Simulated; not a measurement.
Coulomb parameter of the 5f shell of the berkelium ion Bk3+ in the model configuration [Rn] 5f7 7p1, as a second difference U = [E(n + 0.5) + E(n - 0.5) - 2 E(n)] / (0.5)^2 with all orbitals relaxed. "Bare": the charge of the atom changes with n. "Screened": the 7p shell takes up the change at fixed total charge, which measures U(5f,5f) + U(7p,7p) - 2 U(5f,7p). All-electron calculation, scalar-relativistic Kohn-Sham, PBE, spin-unpolarised, spherical densities, finite nucleus; Fermi nuclear charge, rms radius 5.82 fm (estimated from 0.836 A^(1/3) + 0.57 fm). Program: a radial shooting solver on a logarithmic mesh with Libxc functionals.

\begin{tabular}{lrr}
case & configuration & E - E(n) (eV) \\ \hline
start & [Rn] 5f7 7p1 & 0.000 \\
bare +0.5 & [Rn] 5f7.5 7p1 & -17.919 \\
bare -0.5 & [Rn] 5f6.5 7p1 & 21.817 \\
screened +0.5 & [Rn] 5f7.5 7p0.5 & -9.533 \\
screened -0.5 & [Rn] 5f6.5 7p1.5 & 11.009 \\
\end{tabular}

U(bare) = 15.591 eV, U(screened by 7p) = 5.903 eV, against the Slater integral F0(5f,5f) = 22.149 eV with frozen orbitals.

Run times: 5 timed runs behind this needed 0.17 to 0.18 s of wall time each (median 0.17 s), on one thread (processor not recorded).
